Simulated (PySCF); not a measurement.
One of the candidates below gave these computed data.

All candidates are C4H6F4O.

| technique | computed result |
| --- | --- |
| Dipole | 0.98 D [B3LYP/def2-SVPD] |
| Polarisability | 57.4 au [B3LYP/def2-SVPD] |
| Rotational structure | rotational constants A, B, C: 1.866, 1.406, 1.015 GHz [GFN2-xTB] |
| Triplet | lowest triplet excitation (Tamm–Dancoff): 7.07 eV [TDA B3LYP/def2-SVPD] |
| UV, first state | lowest singlet excitation: 7.39 eV (168 nm, f = 0.009) [TDDFT B3LYP/def2-SVPD] |
| UV, strongest line | among the 8 lowest singlet transitions: S4 at 8.58 eV (144 nm, f = 0.017) [TDDFT B3LYP/def2-SVPD] |

The electronic properties come from PySCF, for the isolated species, density fitting. Levels stand in brackets. The structure is a single GFN2-xTB conformer in the gas phase; no vibrational or solvent corrections.

Question: Which candidate is it?
A. `FCO[C@@H](F)CC(F)F`
B. `CO[C@@H](CF)C(F)(F)F`
C. `O[C@@H](C(F)F)[C@@H](F)CF`

Answer: C. It is `O[C@@H](C(F)F)[C@@H](F)CF`. Numbering: `[OH:1][C@@H:2]([CH:3]([F:4])[F:5])[C@@H:6]([F:7])[CH2:8][F:9]`. Its formula, C4H6F4O, gives 0 degrees of unsaturation, so no ring and no π bond. The optimised geometry has point group C1 and is an asymmetric top.

The others, at the same levels:
- `FCO[C@@H](F)CC(F)F` fails: its computed lowest singlet excitation is 8.74 eV (142 nm, f = 0.017) (against 7.39 eV), lowest triplet excitation (Tamm–Dancoff) is 8.55 eV (against 7.07 eV) and strongest line among the 8 lowest singlet transitions is S4 at 9.38 eV (132 nm, f = 0.026) (against S4 at 8.58 eV).
- `CO[C@@H](CF)C(F)(F)F` fails: its computed strongest line among the 8 lowest singlet transitions is S3 at 8.03 eV (154 nm, f = 0.033) (against S4 at 8.58 eV), rotational constant A is 2.202 GHz (against 1.866 GHz) and smallest rotational constant is 0.943 GHz (against 1.015 GHz).

Each candidate is one conformer, not necessarily the lowest. The conformers computed, where there is a choice (atom-mapped SMILES and torsion angles):
- `[OH:1][C@@H:2]([CH:3]([F:4])[F:5])[C@@H:6]([F:7])[CH2:8][F:9]`: O1–C2–C3–F4 86°, O1–C2–C6–F7 54°, C2–C6–C8–F9 -46°, H–O1–C2–C3 -171°
- `[F:1][CH2:2][O:3][C@@H:4]([F:5])[CH2:6][CH:7]([F:8])[F:9]`: F1–C2–O3–C4 69°, C2–O3–C4–F5 69°, O3–C4–C6–C7 -179°, C4–C6–C7–F8 -67°
- `[CH3:1][O:2][C@@H:3]([CH2:4][F:5])[C:6]([F:7])([F:8])[F:9]`: C1–O2–C3–C4 75°, O2–C3–C4–F5 -87°, O2–C3–C6–F7 175°

Time and hardware: 3 timed runs behind this (TDDFT B3LYP/def2-SVPD; inputs of 15 atoms) took 56 s to 1.9 min of wall time each, on one thread of Arm Neoverse N1 (where recorded). Some hosts were shared with other jobs, which can slow a run.
